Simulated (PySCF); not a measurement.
A side-by-side comparison of computed properties.

First species: C₆H₈O.
InChI=1S/C6H8O/c1-2-6-3-4-7-5-6/h2-4,6H,1,5H2/t6-/m1/s1

Second species: C₆H₈O.
SMILES: `C#CC[C@@H]1CCO1`

Levels: B3LYP/def2-SVPD for dipole moment, HOMO energy, LUMO energy, HOMO–LUMO gap, static isotropic polarisability and electronic spatial extent ⟨r²⟩ about the centre of nuclear charge; TDDFT B3LYP/def2-SVPD for lowest singlet excitation; TDA B3LYP/def2-SVPD for lowest triplet excitation (Tamm–Dancoff); GFN2-xTB for rotational constant A and rotational constant C. Geometries: GFN2-xTB. Each species is one conformer at its optimised geometry, gas phase, non-relativistic unless stated. Electronic properties by PySCF.

Dipoles, sizes and rotational constants follow the conformer. The torsions of the flexible species, by atom-mapped SMILES:
- `[CH2:1]=[CH:2][C@@H:3]1[CH:4]=[CH:5][O:6][CH2:7]1`: C1–C2–C3–C4 -121°
- `[CH:1]#[C:2][CH2:3][C@@H:4]1[CH2:5][CH2:6][O:7]1`: C2–C3–C4–C5 -70°

```tsv
property	column X	column Y
dipole moment	1.52 D	0.94 D
HOMO energy	-7.10 eV	-6.11 eV
LUMO energy	0.38 eV	-0.27 eV
HOMO–LUMO gap	7.48 eV	5.84 eV
lowest singlet excitation	6.55 eV	5.08 eV
lowest triplet excitation (Tamm–Dancoff)	5.53 eV	3.98 eV
static isotropic polarisability	71.2 au	73.8 au
electronic spatial extent ⟨r²⟩ about the centre of nuclear charge	856 bohr²	780 bohr²
rotational constant A	7.592 GHz	6.844 GHz
rotational constant C	1.400 GHz	1.602 GHz
```

(1) Which column belongs to which species?

(2) How does each property change from the first species to the second?

Results:

(1) Column X is the second species and column Y the first. The first has 15 atoms and 52 electrons, the second 15 and 52.

(2) dipole moment +0.58 D; HOMO energy -0.99 eV; LUMO energy +0.65 eV; HOMO–LUMO gap +1.64 eV; lowest singlet excitation +1.47 eV; lowest triplet excitation (Tamm–Dancoff) +1.55 eV; static isotropic polarisability -2.6 au; electronic spatial extent ⟨r²⟩ about the centre of nuclear charge +76 bohr²; rotational constant A +0.748 GHz; rotational constant C -0.202 GHz.

On the first: A dipole of 0.94 D is allowed in C1, and pure rotational transitions are dipole-allowed. The polarisability is 10.93 Å³ as a volume (1 au = 0.148185 Å³), or 1.42 au for each of the 52 electrons.

On the second: S1 lies 0.93 eV below the HOMO–LUMO gap; its leading configuration is HOMO→LUMO, weight 0.85. The principal polarisabilities are 57.7, 64.1 and 91.7 au; their mean is the isotropic value.

Of two timed runs behind this (TDDFT B3LYP/def2-SVPD; inputs of 15 atoms), the shorter needed 33 s of wall time and the longer 53 s, on one thread (processor not recorded).
